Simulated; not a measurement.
Zn(nPr)2 (C6H14Zn), 21 atoms. Hardware: 4 threads of Arm Neoverse V2 on a shared host.

Correlated methods freeze 15 core orbitals.

How many basis functions does each of these runs have, and roughly what does it cost? PBE-D4/def2-SVP, charge 0 singlet, energy, from earlier orbitals; r2SCAN-D4/def2-SVP, charge 0 singlet, relaxation, 5 steps; MP2/def2-TZVP, charge 0 singlet, energy, from earlier orbitals; r2SCANh-D4/def2-TZVP, charge 0 singlet, energy, from earlier orbitals; PBE0-D4/def2-TZVP, charge 0 singlet, energy, from earlier orbitals; B3LYP-D4/def2-TZVP, charge 0 singlet, energy, from earlier orbitals; r2SCAN0-D4/def2-TZVP, charge 0 singlet, energy, from earlier orbitals; RPA@PBE/def2-TZVP, charge 0 singlet, energy, from earlier orbitals; PBE-D4/def2-TZVP, charge 0 singlet, energy and forces, from earlier orbitals; r2SCAN-D4/def2-TZVP, charge 0 singlet, energy, from earlier orbitals; PBE0-D4/def2-SVP, charge 0 singlet, energy, from earlier orbitals.

Other jobs shared the machine, so times can vary by a factor of up to 3. A dash marks memory too small to be measured apart from the calling script's.

```json
{"run": "PBE-D4/def2-SVP, charge 0 singlet, energy, from earlier orbitals", "functions": "185", "fitting or Cholesky vectors": "2118", "wall time": "2.5 s", "peak host memory (GiB)": "–"}
{"run": "PBE0-D4/def2-SVP, charge 0 singlet, energy, from earlier orbitals", "functions": "185", "fitting or Cholesky vectors": "2186", "wall time": "4.1 s", "peak host memory (GiB)": "0.68"}
{"run": "PBE-D4/def2-TZVP, charge 0 singlet, energy and forces, from earlier orbitals", "functions": "318", "fitting or Cholesky vectors": "2156", "wall time": "5.5 s", "peak host memory (GiB)": "–"}
{"run": "B3LYP-D4/def2-TZVP, charge 0 singlet, energy, from earlier orbitals", "functions": "318", "fitting or Cholesky vectors": "2221", "wall time": "8.5 s", "peak host memory (GiB)": "1.3"}
{"run": "MP2/def2-TZVP, charge 0 singlet, energy, from earlier orbitals", "functions": "318", "fitting or Cholesky vectors": "2291", "wall time": "9 s", "peak host memory (GiB)": "1.1"}
{"run": "r2SCAN-D4/def2-TZVP, charge 0 singlet, energy, from earlier orbitals", "functions": "318", "fitting or Cholesky vectors": "2156", "wall time": "10 s", "peak host memory (GiB)": "0.56"}
{"run": "PBE0-D4/def2-TZVP, charge 0 singlet, energy, from earlier orbitals", "functions": "318", "fitting or Cholesky vectors": "2237", "wall time": "11 s", "peak host memory (GiB)": "1.3"}
{"run": "r2SCANh-D4/def2-TZVP, charge 0 singlet, energy, from earlier orbitals", "functions": "318", "fitting or Cholesky vectors": "2171", "wall time": "14 s", "peak host memory (GiB)": "1.3"}
{"run": "r2SCAN0-D4/def2-TZVP, charge 0 singlet, energy, from earlier orbitals", "functions": "318", "fitting or Cholesky vectors": "2237", "wall time": "14 s", "peak host memory (GiB)": "1.3"}
{"run": "RPA@PBE/def2-TZVP, charge 0 singlet, energy, from earlier orbitals", "functions": "318", "fitting or Cholesky vectors": "2291", "wall time": "15 s", "peak host memory (GiB)": "1.1"}
{"run": "r2SCAN-D4/def2-SVP, charge 0 singlet, relaxation, 5 steps", "functions": "185", "fitting or Cholesky vectors": "2118", "wall time": "19 s", "peak host memory (GiB)": "–"}
```
